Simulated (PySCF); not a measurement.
# Ionisation energy of At²⁺ by level of theory

At²⁺ [Xe] 4f14 5d10 6s2 6p3 (4S) → At³⁺ [Xe] 4f14 5d10 6s2 6p2 (3P), as a difference of total energies. Calculation: PySCF 2.14, in aug-cc-pVQZ-DK3; scalar relativity by spin-free X2C-1e. The calculations carry no spin-orbit coupling.

| method | ionisation energy (eV) |
| --- | --- |
| UHF | 28.241 |
| B3LYP | 28.666 |
| TPSSh | 28.636 |

Spin-orbit coupling is strong in these open shells (close to jj coupling). The scalar numbers leave it out and a first-order estimate fails, so it can dominate the gap to the real levels.

For comparison: 26.58 ± 0.05 eV (semi-empirical (NIST evaluation); NIST Atomic Spectra Database, ionization energies).
